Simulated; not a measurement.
One change: `[Li][O][Si](C)(C)C` becomes `[CH3][Zn][O][Si](C)(C)C`.

PBE0-D4/def2-TZVP geometries, multiplicity 1. Each molecule was computed in one conformer, which needn't be the lowest.

Scalar relativity is left out up to krypton.

| property | `[Li][O][Si](C)(C)C` |
| --- | --- |
| HOMO–LUMO gap (PBE0/def2-TZVPP) / eV | 5.37 |
| LUMO energy (B3LYP/def2-TZVPP) / eV | -1.39 |
| size of the dipole moment (B3LYP/def2-TZVPP) / D | 6.61 |
| HOMO energy (B3LYP/def2-TZVPP) / eV | -6.29 |
| LUMO energy (PBE0/def2-TZVPP) / eV | -1.11 |
| LUMO energy (PBE/def2-TZVPP) / eV | -1.63 |

(1) Give the same properties after the change, and the shifts. (Best estimate.)

Results:

(1) The program gave:
```json
{"property": "HOMO–LUMO gap (PBE0/def2-TZVPP) / eV", "`[CH3][Zn][O][Si](C)(C)C`": "7.21", "shift": "1.84"}
{"property": "LUMO energy (B3LYP/def2-TZVPP) / eV", "`[CH3][Zn][O][Si](C)(C)C`": "-0.57", "shift": "0.82"}
{"property": "size of the dipole moment (B3LYP/def2-TZVPP) / D", "`[CH3][Zn][O][Si](C)(C)C`": "1.66", "shift": "-4.95"}
{"property": "HOMO energy (B3LYP/def2-TZVPP) / eV", "`[CH3][Zn][O][Si](C)(C)C`": "-7.29", "shift": "-1.00"}
{"property": "LUMO energy (PBE0/def2-TZVPP) / eV", "`[CH3][Zn][O][Si](C)(C)C`": "-0.28", "shift": "0.83"}
{"property": "LUMO energy (PBE/def2-TZVPP) / eV", "`[CH3][Zn][O][Si](C)(C)C`": "-1.06", "shift": "0.57"}
```

With PBE0 the HOMO falls by 1.01 eV and the LUMO rises by 0.83 eV, so the gap widens by about 1.84 eV. PBE moves the HOMO by -1.01 eV and ωB97M-V by -0.98 eV. Dipoles are sizes alone; their direction can turn.

B3LYP here is the variant with VWN-RPA as its local correlation; programs differ in this.

Positive LUMOs are unbound, so they and the gaps depend on the basis.

Wall times of runs on species here (15 to 19 atoms): PBE0-D4/def2-TZVPP single point (2 runs), 4.5 to 8.1 s each; B97M-V/def2-TZVPP single point (2 runs), 7 to 10 s each; wB97M-V/def2-TZVPP single point (2 runs), 14 to 15 s each; PBE0-D4/def2-TZVP relaxation (2 runs), 28 to 57 s each; PBE0-D4/def2-TZVP vibrational analysis, 3.7 min. They ran on one NVIDIA H100 GPU, with 2 threads of AMD EPYC 7R13 (where recorded). Some hosts and some GPUs were shared, so the times are rough. The program was a development build.
